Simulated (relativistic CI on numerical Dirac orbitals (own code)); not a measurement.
**Inner-shell lines of Sg94+**

Method of calculation: Dirac-Coulomb-Breit CI, separate exchange-only KLI orbitals for each configuration, a model potential for QED, unscaled Slater integrals (own radial code, finite nucleus).

CI space (outside the closed core 2s2 2p6): 1s2.3s2, 1s.3s2.3p, 1s.3s2.4p, 1s.3s.3p.4p, 1s2.3s.3p, 1s.3s.3p2. Levels of other configurations are missing.

The table holds the strongest lines. The upper levels have an inner-shell vacancy. Auger decay, open to those above the ionisation limit, is not computed, and radiative decays to configurations outside the model are missing too. Absolute energies can be off by a few tenths of a per cent, so close lines can change order. LS names give the leading component, which can be well under half, for lower levels too. Brackets number the levels in order of energy.

| E (eV) | Upper | Lower | A (s⁻¹) | gA (s⁻¹) |
| --- | --- | --- | --- | --- |
| 158158.0 | 1s.3s.3p2 5P_1 [8] | 1s2.3s.3p 3P°_1 [3] | 9.45e+15 | 2.83e+16 |
| 158200.8 | 1s.3s2.3p 3P°_1 [6] | 1s2.3s2 1S_0 [1] | 9.76e+15 | 2.93e+16 |
| 158206.2 | 1s.3s.3p2 5P_2 [12] | 1s2.3s.3p 3P°_2 [4] | 6.41e+15 | 3.21e+16 |
| 158208.3 | 1s.3s.3p2 3D_2 [15] | 1s2.3s.3p 1P°_1 [5] | 5.79e+15 | 2.89e+16 |
| 158215.5 | 1s.3s.3p2 3D_3 [13] | 1s2.3s.3p 3P°_2 [4] | 9.55e+15 | 6.69e+16 |
| 158229.9 | 1s.3s.3p2 3D_1 [17] | 1s2.3s.3p 1P°_1 [5] | 8.78e+15 | 2.63e+16 |
| 158241.2 | 1s.3s.3p2 3P_1 [14] | 1s2.3s.3p 3P°_2 [4] | 7.91e+15 | 2.37e+16 |
| 158287.8 | 1s.3s.3p2 1D_2 [18] | 1s2.3s.3p 1P°_1 [5] | 3.95e+15 | 1.98e+16 |
| 160456.8 | 1s.3s.3p2 3P_1 [14] | 1s2.3s.3p 3P°_1 [3] | 7.21e+15 | 2.16e+16 |
| 160484.5 | 1s.3s.3p2 3P_1 [14] | 1s2.3s.3p 3P°_0 [2] | 1.33e+16 | 4.00e+16 |
| 160485.1 | 1s.3s.3p2 3D_2 [15] | 1s2.3s.3p 3P°_1 [3] | 1.30e+16 | 6.52e+16 |
| 160500.1 | 1s.3s.3p2 3P_0 [16] | 1s2.3s.3p 3P°_1 [3] | 2.08e+16 | 2.08e+16 |
| 160506.6 | 1s.3s.3p2 3D_1 [17] | 1s2.3s.3p 3P°_1 [3] | 1.04e+16 | 3.12e+16 |
| 160524.3 | 1s.3s.3p2 5P_3 [20] | 1s2.3s.3p 3P°_2 [4] | 5.50e+15 | 3.85e+16 |
| 160534.4 | 1s.3s.3p2 3D_1 [17] | 1s2.3s.3p 3P°_0 [2] | 7.63e+15 | 2.29e+16 |
| 160543.5 | 1s.3s2.3p 1P°_1 [11] | 1s2.3s2 1S_0 [1] | 2.12e+16 | 6.36e+16 |
| 160564.5 | 1s.3s.3p2 1D_2 [18] | 1s2.3s.3p 3P°_1 [3] | 6.72e+15 | 3.36e+16 |
| 160565.3 | 1s.3s.3p2 1P_1 [23] | 1s2.3s.3p 1P°_1 [5] | 2.67e+16 | 8.01e+16 |
| 160577.8 | 1s.3s.3p2 3P_2 [21] | 1s2.3s.3p 3P°_2 [4] | 2.73e+16 | 1.37e+17 |
| 160599.9 | 1s.3s.3p2 3S_1 [22] | 1s2.3s.3p 3P°_2 [4] | 1.32e+16 | 3.97e+16 |
| 160603.6 | 1s.3s.3p2 3P_2 [24] | 1s2.3s.3p 1P°_1 [5] | 7.05e+15 | 3.52e+16 |
| 160630.5 | 1s.3s.3p2 1S_0 [25] | 1s2.3s.3p 1P°_1 [5] | 1.55e+16 | 1.55e+16 |
| 166159.2 | 1s.3s.3p.4p 3D_2 [28] | 1s2.3s.3p 3P°_1 [3] | 3.46e+15 | 1.73e+16 |
| 166263.7 | 1s.3s.3p.4p 3D_3 [44] | 1s2.3s.3p 3P°_2 [4] | 3.50e+15 | 2.45e+16 |
| 167116.0 | 1s.3s.3p.4p 3D_2 [39] | 1s2.3s.3p 3P°_1 [3] | 3.62e+15 | 1.81e+16 |
| 167150.4 | 1s.3s.3p.4p 3D_1 [41] | 1s2.3s.3p 3P°_0 [2] | 6.14e+15 | 1.84e+16 |
| 167199.1 | 1s.3s.3p.4p 3P_2 [53] | 1s2.3s.3p 3P°_2 [4] | 4.50e+15 | 2.25e+16 |
| 167205.5 | 1s.3s.3p.4p 5P_3 [54] | 1s2.3s.3p 3P°_2 [4] | 4.03e+15 | 2.82e+16 |
| 167206.7 | 1s.3s2.4p 1P°_1 [35] | 1s2.3s2 1S_0 [1] | 8.73e+15 | 2.62e+16 |
| 167214.5 | 1s.3s.3p.4p 3P_1 [55] | 1s2.3s.3p 3P°_2 [4] | 8.09e+15 | 2.43e+16 |
| 167218.6 | 1s.3s.3p.4p 3D_2 [60] | 1s2.3s.3p 1P°_1 [5] | 4.16e+15 | 2.08e+16 |
| 167219.5 | 1s.3s.3p.4p 3D_2 [43] | 1s2.3s.3p 3P°_1 [3] | 4.36e+15 | 2.18e+16 |
| 167238.3 | 1s.3s.3p.4p 3D_3 [56] | 1s2.3s.3p 3P°_2 [4] | 2.72e+15 | 1.91e+16 |
| 167248.3 | 1s.3s.3p.4p 3P_2 [58] | 1s2.3s.3p 3P°_2 [4] | 3.28e+15 | 1.64e+16 |
| 167260.3 | 1s.3s.3p.4p 1P_1 [63] | 1s2.3s.3p 1P°_1 [5] | 5.48e+15 | 1.64e+16 |

The run behind this took 0.21 s of wall time on one thread (processor not recorded).
